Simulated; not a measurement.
Gas-phase electronic energies from the program, PBE0-D4/def2-TZVP geometries. CCSD(T)/CBS is the MP2 limit (def2-TZVPP, def2-QZVPP) plus CCSD(T) − MP2 in def2-TZVPP, frozen cores. This one scheme is used for every species, atoms too. DFT in def2-TZVPP. B3LYP here is the variant with VWN-RPA as its local correlation; programs differ in this. HSE06 is defined as in plane-wave codes. No spin–orbit coupling; open shells (•) take unrestricted orbitals. Each species was taken in one conformer, which may not be the lowest.

Consider the hydrogen abstraction from a C–H bond: `C[Si](O)(F)F` + H• → `[CH2][Si](O)(F)F`• + H₂.

```json
{"level": "LDA (SPW92)", "ΔE (kJ/mol)": "30.3", "difference from CCSD(T)/CBS": "29.8"}
{"level": "PBE-D4", "ΔE (kJ/mol)": "10.8", "difference from CCSD(T)/CBS": "10.3"}
{"level": "revPBE-D4", "ΔE (kJ/mol)": "-0.5", "difference from CCSD(T)/CBS": "-1.0"}
{"level": "PBE0-D4", "ΔE (kJ/mol)": "9.8", "difference from CCSD(T)/CBS": "9.3"}
{"level": "B3LYP-D4", "ΔE (kJ/mol)": "-9.0", "difference from CCSD(T)/CBS": "-9.5"}
{"level": "r2SCANh-D4", "ΔE (kJ/mol)": "-9.0", "difference from CCSD(T)/CBS": "-9.5"}
{"level": "r2SCAN0-D4", "ΔE (kJ/mol)": "-8.5", "difference from CCSD(T)/CBS": "-9.0"}
{"level": "HSE06-D4", "ΔE (kJ/mol)": "9.9", "difference from CCSD(T)/CBS": "9.4"}
{"level": "BHLYP-D4", "ΔE (kJ/mol)": "-9.6", "difference from CCSD(T)/CBS": "-10.1"}
{"level": "CAM-B3LYP-D4", "ΔE (kJ/mol)": "-2.7", "difference from CCSD(T)/CBS": "-3.2"}
{"level": "ωB97X-V", "ΔE (kJ/mol)": "7.3", "difference from CCSD(T)/CBS": "6.8"}
{"level": "ωB97M-V", "ΔE (kJ/mol)": "5.9", "difference from CCSD(T)/CBS": "5.4"}
{"level": "B2PLYP", "ΔE (kJ/mol)": "-1.7", "difference from CCSD(T)/CBS": "-2.2"}
{"level": "PBE-QIDH", "ΔE (kJ/mol)": "12.3", "difference from CCSD(T)/CBS": "11.8"}
{"level": "PBE", "ΔE (kJ/mol)": "9.6", "difference from CCSD(T)/CBS": "9.1"}
{"level": "revPBE", "ΔE (kJ/mol)": "-4.1", "difference from CCSD(T)/CBS": "-4.6"}
{"level": "BLYP", "ΔE (kJ/mol)": "-13.1", "difference from CCSD(T)/CBS": "-13.6"}
{"level": "r2SCAN", "ΔE (kJ/mol)": "-9.8", "difference from CCSD(T)/CBS": "-10.3"}
{"level": "PBE0", "ΔE (kJ/mol)": "8.9", "difference from CCSD(T)/CBS": "8.4"}
{"level": "B3LYP", "ΔE (kJ/mol)": "-10.7", "difference from CCSD(T)/CBS": "-11.2"}
{"level": "r2SCANh", "ΔE (kJ/mol)": "-9.3", "difference from CCSD(T)/CBS": "-9.8"}
{"level": "r2SCAN0", "ΔE (kJ/mol)": "-8.8", "difference from CCSD(T)/CBS": "-9.3"}
{"level": "HSE06", "ΔE (kJ/mol)": "9.1", "difference from CCSD(T)/CBS": "8.6"}
{"level": "BHLYP", "ΔE (kJ/mol)": "-10.7", "difference from CCSD(T)/CBS": "-11.2"}
{"level": "CAM-B3LYP", "ΔE (kJ/mol)": "-3.6", "difference from CCSD(T)/CBS": "-4.1"}
{"level": "LC-ωPBE", "ΔE (kJ/mol)": "7.8", "difference from CCSD(T)/CBS": "7.3"}
{"level": "HF/def2-SVP", "ΔE (kJ/mol)": "3.8", "difference from CCSD(T)/CBS": "3.3"}
{"level": "MP2/def2-SVP", "ΔE (kJ/mol)": "29.8", "difference from CCSD(T)/CBS": "29.3"}
{"level": "CCSD/def2-SVP", "ΔE (kJ/mol)": "8.0", "difference from CCSD(T)/CBS": "7.5"}
{"level": "CCSD(T)/def2-SVP", "ΔE (kJ/mol)": "11.3", "difference from CCSD(T)/CBS": "10.8"}
{"level": "HF/def2-TZVPP", "ΔE (kJ/mol)": "-6.9", "difference from CCSD(T)/CBS": "-7.4"}
{"level": "MP2/def2-TZVPP", "ΔE (kJ/mol)": "20.1", "difference from CCSD(T)/CBS": "19.6"}
{"level": "SCS-MP2/def2-TZVPP", "ΔE (kJ/mol)": "7.6", "difference from CCSD(T)/CBS": "7.1"}
{"level": "CCSD/def2-TZVPP", "ΔE (kJ/mol)": "-4.1", "difference from CCSD(T)/CBS": "-4.6"}
{"level": "CCSD(T)/def2-TZVPP", "ΔE (kJ/mol)": "0.6", "difference from CCSD(T)/CBS": "0.1"}
{"level": "HF/def2-QZVPP", "ΔE (kJ/mol)": "-7.8", "difference from CCSD(T)/CBS": "-8.3"}
{"level": "MP2/def2-QZVPP", "ΔE (kJ/mol)": "19.8", "difference from CCSD(T)/CBS": "19.3"}
{"level": "SCS-MP2/def2-QZVPP", "ΔE (kJ/mol)": "7.2", "difference from CCSD(T)/CBS": "6.7"}
{"level": "HF/CBS(def2)", "ΔE (kJ/mol)": "-7.9", "difference from CCSD(T)/CBS": "-8.4"}
{"level": "MP2/CBS(def2)", "ΔE (kJ/mol)": "20.1", "difference from CCSD(T)/CBS": "19.6"}
{"level": "CCSD(T)/CBS", "ΔE (kJ/mol)": "0.5", "difference from CCSD(T)/CBS": "0"}
```

Problem. What do rigid-rotor, harmonic-oscillator terms from PBE0-D4/def2-TZVP frequencies (298.15 K, 1 bar) make of the CCSD(T)/CBS value? (An estimate is asked.)

Solution. Computed: ΔZPE = -9.3 kJ/mol, ΔH = -5.9 kJ/mol, ΔS = 29 J/(mol·K), ΔG = -14.5 kJ/mol. Open shells count their whole term as degenerate. Modes under 50 cm⁻¹ make the entropy rough.

Largest T1 diagnostic among the species: 0.012.

Leaving LDA and LC-ωPBE aside and taking each functional with its dispersion term where it has one, the values, not all of them listed here, spread over 23.0 kJ/mol, from BLYP-D4 to PBE-QIDH. LDA lies +20.6 kJ/mol from PBE without D4. In def2-TZVPP, CCSD(T) changes the Hartree–Fock value by +7.4 kJ/mol (the triples alone add +4.6 kJ/mol) and MP2 changes it by +27.0 kJ/mol.

CCSD(T)/CBS has its own doubt, a few kJ/mol and more with outer-core shells, so smaller differences from it don't rank the levels.

Wall-clock times of runs on species here (2 to 9 atoms): CCSD(T)/def2-QZVPP single point, 0.15 s on 2 threads; BHLYP-D4/def2-TZVPP single point (3 runs), 0.1 to 3.3 s each on 2 to 4 threads; LC-wPBE/def2-TZVPP single point, 2.4 s on 4 threads; B3LYP-D4/def2-TZVPP single point (3 runs), 0.1 to 3.6 s each on 2 to 4 threads; wB97M-V/def2-TZVPP single point (3 runs), 0.15 to 10 s each on 2 to 4 threads; CCSD(T)/def2-TZVPP single point (3 runs), 0.1 s to 5 min each on 2 to 4 threads. They ran on AMD EPYC 7B13 or Arm Neoverse V2 (where recorded). Some hosts were shared, so the times are rough. The program was a development build.
